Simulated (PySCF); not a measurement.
Dipole response of No⁷⁷⁺ (nobelium, charge +77)

[Ar] 3d7, high-spin 4F determinant. Computed with PySCF 2.14 in an uncontracted even-tempered set (16 s from 27 bohr⁻², ratio 2.5; 13 p from 35 bohr⁻², ratio 2.5; 7 d from 35 bohr⁻², ratio 2.5; 4 f from 130 bohr⁻², ratio 2.7; 3 g from 200 bohr⁻², ratio 2.7), with the spin-free X2C one-electron Hamiltonian (Gaussian nucleus). Coupled (time-dependent) response in atomic units; α is the mean over directions.

```csv
method,mean α (bohr³),C₆ (like pair),S(−4)
UHF,0.0004341,1.704e-05,1.091e-07
PBE0,0.0004348,1.706e-05,1.109e-07
```

S(−4) is the Cauchy moment in α(ω) = α(0) + S(−4) ω² + …

Spin-orbit coupling is absent.

α(iu) at UHF:

```json
{"u (hartree)": "0", "α(iu) (bohr³)": "0.0004341"}
{"u (hartree)": "10.0", "α(iu) (bohr³)": "0.0004237"}
{"u (hartree)": "20.0", "α(iu) (bohr³)": "0.0003976"}
{"u (hartree)": "40.0", "α(iu) (bohr³)": "0.0003351"}
{"u (hartree)": "60.0", "α(iu) (bohr³)": "0.0002871"}
{"u (hartree)": "80.0", "α(iu) (bohr³)": "0.0002540"}
{"u (hartree)": "100", "α(iu) (bohr³)": "0.0002295"}
{"u (hartree)": "150", "α(iu) (bohr³)": "0.0001853"}
{"u (hartree)": "200", "α(iu) (bohr³)": "0.0001523"}
{"u (hartree)": "300", "α(iu) (bohr³)": "0.0001049"}
{"u (hartree)": "500", "α(iu) (bohr³)": "5.508e-05"}
```

For an ion, C₆ is the dispersion term alone; charge-induced terms of lower order in 1/R come first.

Spin-orbit coupling is strong in this species (close to jj coupling), so the high-spin LS determinant is a model state, not a physical level.
